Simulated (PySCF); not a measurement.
H$_{3}$Si$_{2}$, charge +1, singlet, geometry from GFN2-xTB (a state made from the parent by changing its charge); MP2/6-31G* run with PySCF.

This input is right and runs as meant.

Here is a job for PySCF.
```python
from pyscf import gto, scf, mp

mol = gto.Mole()
mol.atom = '''
Si
Si 1 2.308447
H  1 1.497107 2 100.567422
H  2 1.482650 1 151.427867 3 -1.892103
H  2 1.471462 4 99.910394 1 -179.884424
'''
mol.basis = '6-31g*'
mol.charge = 1
mol.verbose = 3
mol.build()

mf = scf.RHF(mol)
mf.kernel()

pt = mp.MP2(mf)
pt.kernel()
print('E(MP2) = %.10f' % pt.e_tot)
```

It converges to -579.32783 Eh.

Edit:
```diff
 H  2 1.482650 1 151.427867 3 -1.892103
-H  2 1.471462 4 99.910394 1 -179.884424
+H  2 1.471462 4 1.743765 1 -179.884424
 '''
```

### Question
What does the program do after this edit?

### Answer
The angle in row 5 of the Z-matrix is in radians. The run ends without an error, but with the wrong result: -569.37099 Eh against -579.32783 Eh for the correct input (9.96 Eh). Signs: nuclear repulsion 78.12 Eh in place of 67.29 Eh; MP2 correlation energy -0.1555 Eh in place of -0.1387 Eh.

Edit:
```diff
 mol.basis = '6-31g*'
-mol.charge = 1
 mol.build()
```

### Question
What does the program do after this edit?

### Answer
The charge was left out. The run stops with an error: `RuntimeError: Electron number 31 and spin 0 are not consistent`.

Edit:
```diff
 mol.charge = 1
+mol.max_memory = 4
 mol.build()
```

### Question
Predict the outcome of the edited job.

### Answer
max_memory was typed in GB, but PySCF reads MB. The program accepts it and gives the same energy as the correct input, -579.32783 Eh, so here the slip does no harm.

Edit:
```diff
 mf = scf.RHF(mol)
-mf.kernel()
+mf.kernel
+print('E =', mf.e_tot)
```

### Question
What does the program do after this edit?

### Answer
mf.kernel was named but not called. The script prints E = 0, as no SCF has run by then; the correlated step runs the SCF itself and ends at -579.32783 Eh, so the printed SCF energy alone is wrong.
